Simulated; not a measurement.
A nudged elastic band was laid between two geometries of CH4AsO (7 atoms, charge -1, multiplicity 1).

Level of theory: RKS PBE-D4/def2-SVP.

| Quantity | Value |
| --- | --- |
| movable images | 9 |
| climbing image | yes |
| spring | 5.0 eV/Å² |
| optimiser | quadratic models (default) |
| start path | IDPP |
| force threshold | 0.05 eV/Å |
| iteration limit | 31 |
| end points | relaxed |

First end point:

```xyz
7
Properties=species:S:1:pos:R:3
C -0.691 0.410 -0.158
As 0.656 -1.158 -0.045
O 1.163 -1.138 1.575
H -0.293 1.264 0.431
H -1.655 0.098 0.303
H -0.885 0.737 -1.205
H 1.705 -0.213 -0.901
```

Last end point:

```xyz
7
Properties=species:S:1:pos:R:3
C -0.538 0.611 -0.094
As 1.263 -0.362 0.214
O 0.925 -1.447 1.475
H -0.687 1.370 0.706
H -1.358 -0.135 -0.012
H -0.593 1.118 -1.084
H 0.987 -1.155 -1.205
```

(1) Which bonds break or form, and what moves?

(2) What energy profile does the band end with?

(3) What is the geometry of the highest image?

Results:

(1) No bond is made or broken. The height of As2 over the plane of its neighbours goes from 0.83 to -0.83 Å. The two ends are copies of one structure, up to a mirror image or an exchange of like atoms.

(2) The run converged. The highest image is number 5 of 0 to 10, 254.0 kJ/mol above the ends, which have the same energy within 2 meV. Neighbouring images differ by up to 1.3 eV, so the band resolves the path poorly. A vibrational analysis at the climbing image gives one clearly imaginary mode, 1157i cm⁻¹: a first-order saddle point. Limits of this set-up: an anion without diffuse functions, the dipole of an ion depends on the origin.

```json
{"image": "0", "path coordinate (Å)": "0.00", "energy (kJ/mol)": "0.0", "height of As2 over the plane of its neighbours (Å)": "0.83"}
{"image": "1", "path coordinate (Å)": "0.30", "energy (kJ/mol)": "0.6", "height of As2 over the plane of its neighbours (Å)": "0.82"}
{"image": "2", "path coordinate (Å)": "0.60", "energy (kJ/mol)": "5.8", "height of As2 over the plane of its neighbours (Å)": "0.78"}
{"image": "3", "path coordinate (Å)": "0.91", "energy (kJ/mol)": "26.8", "height of As2 over the plane of its neighbours (Å)": "0.65"}
{"image": "4", "path coordinate (Å)": "1.21", "energy (kJ/mol)": "130.2", "height of As2 over the plane of its neighbours (Å)": "0.34"}
{"image": "5", "path coordinate (Å)": "1.51", "energy (kJ/mol)": "254.0", "height of As2 over the plane of its neighbours (Å)": "0.00"}
{"image": "6", "path coordinate (Å)": "1.80", "energy (kJ/mol)": "138.5", "height of As2 over the plane of its neighbours (Å)": "-0.32"}
{"image": "7", "path coordinate (Å)": "2.08", "energy (kJ/mol)": "32.4", "height of As2 over the plane of its neighbours (Å)": "-0.62"}
{"image": "8", "path coordinate (Å)": "2.37", "energy (kJ/mol)": "7.7", "height of As2 over the plane of its neighbours (Å)": "-0.77"}
{"image": "9", "path coordinate (Å)": "2.66", "energy (kJ/mol)": "0.9", "height of As2 over the plane of its neighbours (Å)": "-0.82"}
{"image": "10", "path coordinate (Å)": "2.95", "energy (kJ/mol)": "0.0", "height of As2 over the plane of its neighbours (Å)": "-0.83"}
```

(3) 
```xyz
7
Properties=species:S:1:pos:R:3
C -0.714 0.503 -0.093
As 0.870 -0.638 0.165
O 1.340 -1.418 1.646
H -0.739 1.416 0.555
H -1.701 -0.007 0.049
H -0.654 0.843 -1.150
H 1.597 -0.698 -1.173
```

Time of the run: 6.5 min on 1 CPU thread of a shared host.
